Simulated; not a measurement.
Reaction (formal exchange of groups at a Ge–N bond): `CC(C)(C)[N]([SiH3])[GeH3]` + `C=CC=S` → `S=[CH][GeH3]` + `C=CN([SiH3])C(C)(C)C`

Computed with an electronic-structure code on PBE0-D4/def2-TZVP structures; ΔE is electronic, products minus reactants. CCSD(T)/CBS is the MP2 limit (def2-TZVPP, def2-QZVPP) plus CCSD(T) − MP2 in def2-TZVPP, frozen cores. DFT in def2-TZVPP. B3LYP here is the variant with VWN-RPA as its local correlation; programs differ in this. For Ge outer-core shells are correlated without core-valence functions, which leaves a few kJ/mol of doubt a bond. Scalar relativity is left out up to krypton. Each species was taken in one conformer, which may not be the lowest.

```csv
level,ΔE (kJ/mol)
B3LYP-D4,73.3
BHLYP-D4,78.0
BLYP,67.6
r2SCAN,75.0
RPA@PBE/def2-TZVPP,73.6
HF/def2-QZVPP,79.7
MP2/CBS(def2),79.3
CCSD/CBS(def2),75.2
```

(1) What does CCSD(T)/CBS give? (Best estimate.)

Largest T1 diagnostic among the species: 0.016.

Results:

(1) Computed: +76.2 kJ/mol. The listed levels differ from it by -2.9, 1.8, -8.6, -1.2, -2.6, 3.5, 3.1, -1.0 kJ/mol.

From PBE to PBE0 (25 % exact exchange), in def2-TZVPP and without D4, ΔE moves by +3.3 kJ/mol. The D4 term adds +3.1 kJ/mol with B3LYP and +1.4 kJ/mol with PBE0; it sums over pairs of atoms, weighted by their polarisabilities, and B3LYP, whose exchange is more repulsive, gets the larger term. Leaving LDA and LC-ωPBE aside and taking each functional with its dispersion term where it has one, the values, not all of them listed here, spread over 14.0 kJ/mol, from PBE-D4 to B97M-V.

CCSD(T)/CBS has its own doubt, a few kJ/mol and more with outer-core shells, so smaller differences from it don't rank the levels.

Wall-clock times of runs on species here (7 to 23 atoms): PBE-D4/def2-TZVPP single point (4 runs), 2.5 to 7.5 s each on 2 to 4 threads, plus one NVIDIA H100 GPU for 2 of the runs; PBE0-D4/def2-TZVP vibrational analysis (2 runs), 96 s to 1.7 min each on 2 threads. They ran on AMD EPYC 7R13 or Arm Neoverse V1. The hosts and some GPUs were shared, so the times are rough. The program was a development build.
